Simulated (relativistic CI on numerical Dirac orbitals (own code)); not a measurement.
Method of calculation: Dirac-Coulomb-Breit CI, orbitals from a KLI potential per configuration, model QED, unscaled Slater integrals (own radial code, finite nucleus).

Configurations in the expansion (outside the closed core [Xe] 4f14): 5d10.6s, 5d10.6p, 5d10.6d, 5d10.5f, 5d9.6s2, 5d10.6f, 5d9.6s.5f, 5d10.6g, 5d10.7s, 5d9.6s.6p, 5d10.7p, 5d9.6s.5g, 5d10.5g, 5d10.7d, 5d10.8s, 5d10.8p, 5d9.6s.6d, 5d10.8d, 5d9.6s.7s, 5d9.6s.7p. Double excitations out of closed p, d and f shells are left out; levels of such configurations are missing from the list, as are those of other unlisted configurations, and high levels can miss mixing partners.

At this charge transitions that keep the count of f electrons are usually good to a few per cent. Levels and lines within the n = 5 or 6 shells can be off by up to 10 % or somewhat more, and those that change n by about 2 %, since core polarisation is missing. Levels that differ in their count of f electrons can be misplaced by several ten thousand cm⁻¹, since the correlation energy of f electrons is missing or only estimated; rates across such gaps can be off by orders of magnitude.

Outline of the computed level scheme of Ac XI. Lowest level of each configuration: 5d10.6s 2S_1/2 at 0.0000 eV; 5d10.6p 2P°_1/2 at 18.3574 eV; 5d10.5f 2F°_5/2 at 37.3678 eV; 5d9.6s2 2D_5/2 at 52.8438 eV; 5d10.6d 2D_3/2 at 55.9862 eV; 5d9.6s.6p 4P°_5/2 at 67.9965 eV; 5d10.7s 2S_1/2 at 69.5578 eV; 5d10.7p 2P°_1/2 at 77.6973 eV; 5d9.6s.5f 4P°_1/2 at 84.1643 eV.

Some strong electric-dipole decays among the lowest 43 levels: 5d9.6s.6p 2P°_1/2 → 5d10.6s 2S_1/2 (8.6e+10 s⁻¹); 5d10.6d 2D_3/2 → 5d10.6p 2P°_1/2 (4.3e+10 s⁻¹); 5d9.6s.6p 2D°_5/2 → 5d9.6s2 2D_5/2 (4.1e+10 s⁻¹); 5d10.7s 2S_1/2 → 5d10.6p 2P°_3/2 (4.0e+10 s⁻¹); 5d9.6s.6p 2P°_3/2 → 5d10.6s 2S_1/2 (3.8e+10 s⁻¹); 5d9.6s.6p 2F°_7/2 → 5d9.6s2 2D_5/2 (3.7e+10 s⁻¹); 5d9.6s.6p 2P°_3/2 → 5d9.6s2 2D_5/2 (3.6e+10 s⁻¹); 5d10.6d 2D_5/2 → 5d10.6p 2P°_3/2 (3.0e+10 s⁻¹).

LS names give the leading component of a level, which can be under half, so a name can repeat, a term be missing and a line seem to break the LS rules.

The calculation behind this took 1.5 s of wall time on one thread of Intel Xeon 6975P-C (Granite Rapids). The host was shared with other jobs, which can slow a run.
